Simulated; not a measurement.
A set of 12 reactions (isomerisation), with CCSD(T)/CBS values in kJ/mol:

| reaction | ΔE |
| --- | --- |
| `CC[SiH]([SiH3])Cl` → `C[SiH2]C[SiH2]Cl` | -56.8 |
| `C[N]1[AlH][SiH2]1` → `[AlH2][N]1C[SiH2]1` | 6.1 |
| `O[SiH2]/C(O)=C/S` → `O/C([SiH3])=C(\O)S` | 168.0 |
| `BrB1C[SiH2]1` → `BrC1B[SiH2]1` | 131.9 |
| `C=C(O)OCF` → `COC1(F)CO1` | 55.2 |
| `ClC1C[SiH2]1` → `C=C[SiH2]Cl` | -203.1 |
| `O[SiH2]OC=S` → `O[SiH]1OCS1` | -97.2 |
| `N[SiH]1[O][SnH2]1` → `[NH2][Sn][O][SiH3]` | -114.0 |
| `NC1=C=CN1` → `C=NC1C=N1` | -149.7 |
| `C=[N][AlH][SiH3]` → `C[SiH]1[NH][AlH]1` | -91.9 |
| `C[SiH2]C[SiH2]Cl` → `C[SiH2][SiH](C)Cl` | 7.3 |
| `OC1=NCC1` → `CCOC#N` | 1.4 |

Computed with an electronic-structure code on PBE0-D4/def2-TZVP structures; ΔE is electronic, products minus reactants. CCSD(T)/CBS adds triple-zeta CCSD(T) − MP2 to the extrapolated MP2 energy (def2 sets, frozen cores). Double bonds are as drawn, so ΔE can hold a change between cis and trans. Functionals use def2-TZVPP. B3LYP here is the variant with VWN-RPA as its local correlation; programs differ in this. def2 core potentials past Kr. For Br, Sn outer-core shells are correlated without core-valence functions, which leaves a few kJ/mol of doubt a bond. Scalar relativity is left out up to krypton. Each species was taken in one conformer, which may not be the lowest.

(1) Give the mean, mean absolute and largest difference (level minus CCSD(T)/CBS, kJ/mol) for: PBE-D4, r2SCAN-D4, B3LYP-D4, ωB97X-V, r2SCAN, PBE0, B3LYP, HF/def2-TZVPP, MP2/def2-TZVPP, SCS-MP2/def2-TZVPP, CCSD(T)/def2-TZVPP, SCS-MP2/def2-QZVPP, HF/CBS(def2), CCSD/CBS(def2). (Estimate.)

The largest T1 diagnostic in the set is 0.016, for `[NH2][Sn][O][SiH3]` (customary mark 0.02).

CCSD(T)/CBS is a level of theory with its own doubt, and the functionals carry their triple-zeta basis error, so these figures describe this set and don't rank the functionals.

Results:

(1) Computed: 
| level | mean | mean absolute | largest |
| --- | --- | --- | --- |
| PBE-D4 | 4.6 | 12.8 | 25.8 |
| r2SCAN-D4 | 3.0 | 6.8 | 18.3 |
| B3LYP-D4 | 0.5 | 7.5 | 19.1 |
| ωB97X-V | 0.1 | 6.2 | -15.8 |
| r2SCAN | 3.1 | 6.8 | 18.7 |
| PBE0 | 4.5 | 11.1 | 20.2 |
| B3LYP | 1.5 | 7.5 | 22.9 |
| HF/def2-TZVPP | -1.0 | 18.2 | 44.2 |
| MP2/def2-TZVPP | -1.8 | 4.8 | -11.4 |
| SCS-MP2/def2-TZVPP | -3.1 | 6.7 | -14.2 |
| CCSD(T)/def2-TZVPP | 0.2 | 3.1 | 7.6 |
| SCS-MP2/def2-QZVPP | -3.2 | 5.6 | -11.2 |
| HF/CBS(def2) | -1.2 | 18.5 | 43.1 |
| CCSD/CBS(def2) | -0.7 | 2.6 | -7.1 |

Wall times of runs on species here (8 to 14 atoms): PBE-D4/def2-TZVPP single point (23 runs), 1.2 to 6.5 s each on 2 to 4 threads, plus one NVIDIA H100 GPU for 5 of the runs; r2SCAN-D4/def2-TZVPP single point (23 runs), 2 to 13 s each on 2 to 4 threads, plus one NVIDIA H100 GPU for 5 of the runs; MP2/def2-QZVPP single point (23 runs), 3.1 to 60 s each on 2 to 4 threads, plus one NVIDIA H100 GPU for 5 of the runs; PBE0-D4/def2-TZVP vibrational analysis (15 runs), 64 s to 5.2 min each on 2 to 4 threads. They ran on various AMD EPYC, Arm Neoverse and Intel Xeon processors (where recorded). Some hosts and some GPUs were shared, so the times are rough. The program was a development build.
